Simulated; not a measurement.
Q: The mean radii <r> (bohr) of the occupied orbitals of an atom or ion are listed with their occupations. Calculated with a radial shooting solver on a logarithmic mesh with Libxc functionals: Dirac Kohn-Sham, PBEsol, spin-unpolarised, spherical densities, point nucleus.

| orbital | occ. | <r> |
|---|---|---|
| 1s1/2 | 2 | 0.008652 |
| 2s1/2 | 2 | 0.03559 |
| 2p1/2 | 2 | 0.02723 |
| 2p3/2 | 4 | 0.04197 |
| 3s1/2 | 2 | 0.09576 |
| 3p1/2 | 2 | 0.08839 |
| 3p3/2 | 4 | 0.1147 |
| 3d3/2 | 4 | 0.09745 |
| 3d5/2 | 6 | 0.1042 |
| 4s1/2 | 2 | 0.2061 |
| 4p1/2 | 2 | 0.2020 |
| 4p3/2 | 4 | 0.2493 |
| 4d3/2 | 4 | 0.2401 |
| 4d5/2 | 6 | 0.2520 |
| 4f5/2 | 6 | 0.2307 |
| 4f7/2 | 8 | 0.2362 |
| 5s1/2 | 2 | 0.4044 |
| 5p1/2 | 2 | 0.4102 |
| 5p3/2 | 4 | 0.5001 |
| 5d3/2 | 4 | 0.5224 |
| 5d5/2 | 6 | 0.5472 |
| 6s1/2 | 2 | 0.7990 |
| 6p1/2 | 2 | 0.8430 |
| 5f5/2 | 6 | 0.6067 |
| 5f7/2 | 8 | 0.6208 |
| 6p3/2 | 4 | 1.056 |
| 6d3/2 | 4 | 1.264 |
| 6d5/2 | 6 | 1.346 |
| 7s1/2 | 2 | 1.788 |
| 7p1/2 | 2 | 2.084 |
| 7p3/2 | 4 | 2.973 |

Name the element and its charge. Open shells, if any, fill j = l - 1/2 first.

A: Z = 118, oganesson, charge 0: Og in [Rn] 5f14 6d10 7s2 7p6. The 1s radius gives Z: for a bare nucleus <r> = (2 gamma + 1)/(2Z) with gamma = sqrt(1 - (Z/c)^2), 0.008546 bohr for Z = 118, and screening makes it slightly larger (0.008652 here). The occupations add up to 118, and the charge is Z minus that.

Timing: the run behind this took 0.28 s of wall time on one thread (processor not recorded).
